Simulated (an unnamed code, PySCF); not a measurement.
C3H9ClSi, triplet, at the geometry of the source list (a higher spin typed on purpose: for a closed-shell molecule this is an excited state), with bond 8-1 at 1.8 times its length. Base run: CASSCF(6,6)/STO-3G run with PySCF.

The PySCF input:
```python
from pyscf import gto, scf, mcscf
import numpy

mol = gto.M(
    atom='''
C    -0.74040000    1.61040000   -0.38600000
Si    0.15670000    0.12370000    0.39590000
C     1.63230000   -0.41480000   -0.68220000
C    -1.05210000   -1.32390000    0.66120000
Cl    0.87660000    0.69880000    2.22140000
H    -1.15340000    1.35470000   -1.35670000
H    -1.55970000    1.95240000    0.24000000
H     0.47262000    3.12312000   -0.63872000
H     2.17870000   -1.23500000   -0.22560000
H     1.30320000   -0.74520000   -1.66300000
H     2.33300000    0.40190000   -0.82950000
H    -1.44460000   -1.68750000   -0.28310000
H    -1.89710000   -1.02660000    1.27570000
H    -0.56680000   -2.15960000    1.15830000
''',
    basis='sto-3g',
    spin=2,
    verbose=3,
)

mf = scf.ROHF(mol)
mf.kernel()
mc = mcscf.CASSCF(mf, 6, 6)
mc.fix_spin_(ss=2.0)
mc.kernel()
occ = numpy.linalg.eigvalsh(mc.fcisolver.make_rdm1(mc.ci, mc.ncas, mc.nelecas))[::-1]
ss = mc.fcisolver.spin_square(mc.ci, mc.ncas, mc.nelecas)[0]
print('natural occupations', occ.round(4), ' <S^2>', round(ss, 4))
```

Programs used: unnamed code, PySCF; a row that names a program was run with it.

The base run was repeated with changes; each row names its change, and settings that it needs were set with it.

```
change                                            ΔE vs base (kcal/mol)                 natural occupations  <S^2> of the state        outcome
------------------------------------------------  ---------------------  ----------------------------------  ------------------  -------------
base                                                              0.000       1.99 1.98 1.00 1.00 0.02 0.01                2.00      converged
active space = 4 electrons, 4 orbitals                                ?                                   ?                2.00      converged
state_average = 2 states                                              ?                                   -                   -      converged
active space = 2 electrons, 4 orbitals                                ?                                   ?                2.00      converged
correction = SC-NEVPT2                                           -105.6       1.99 1.98 1.00 1.00 0.02 0.01                2.00      converged
conv_tol = 1e-5                                                   0.002       1.99 1.98 1.00 1.00 0.02 0.01                2.00      converged
orbitals = fixed (CASCI); correction = SC-NEVPT2                 -102.9       2.00 2.00 1.00 1.00 0.00 0.00                2.00      converged
code = unnamed                                                     -3.50                                   -                   -      converged
active space = 8 electrons, 8 orbitals                                -                                   -                   -  not converged
active space = 8 electrons, 7 orbitals                            -0.83  2.00 1.99 1.98 1.00 1.00 0.02 0.01                2.00      converged
active space = 6 electrons, 5 orbitals                             3.94            2.00 1.98 1.00 1.00 0.02                2.00      converged
```

Task: Complete the blanks.

Result: 
- active space = 4 electrons, 4 orbitals, ΔE vs base (kcal/mol): 5.21
- active space = 4 electrons, 4 orbitals, natural occupations: 1.98 1.00 1.00 0.02
- state_average = 2 states, ΔE vs base (kcal/mol): 2.13
- active space = 2 electrons, 4 orbitals, ΔE vs base (kcal/mol): 13.49
- active space = 2 electrons, 4 orbitals, natural occupations: 1.00 1.00 0.00 0.00

Active orbitals are taken around the Fermi level unless the row says otherwise; CASSCF can end in different local minima, and two programs can end on different orbitals. State-averaged rows give the lowest state.

Open shells are given as the SCF converged; they aren't shown to be the lowest states, and a large step between rows can be another state.
